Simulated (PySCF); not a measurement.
Method: TPSSh-D3(BJ)/def2-TZVP // TPSS-D3(BJ)/def2-SVP in PySCF 2.14.0. Isolated molecules, 0 K electronic values unless said otherwise. One relaxed conformer stands for a flexible species; it need not be the lowest. 

Reference species: [Zn(F)2] (neutral, multiplicity 1).

| Item | Result |
|---|---|
| charge on the central atom (meta-Löwdin) | 1.42 e |
| charge on the central atom (Mulliken) | 0.93 e |
| mean distance from the central atom to its bonded neighbours | 1.736 Å |

Changed species: [Zn(F)(N(CH3)2)] (1 of 2 F replaced by N(CH3)2; the reference has 0 of 2 F replaced by N(CH3)2).

**Question.** Give the shifts of the charge on the central atom (meta-Löwdin), charge on the central atom (Mulliken) and mean distance from the central atom to its bonded neighbours.

**Answer.** the charge on the central atom (meta-Löwdin) falls by 0.17 e, to 1.25 e; the charge on the central atom (Mulliken) decreases by 0.41 e, to 0.52 e; the mean distance from the central atom to its bonded neighbours rises by 0.044 Å, to 1.780 Å.
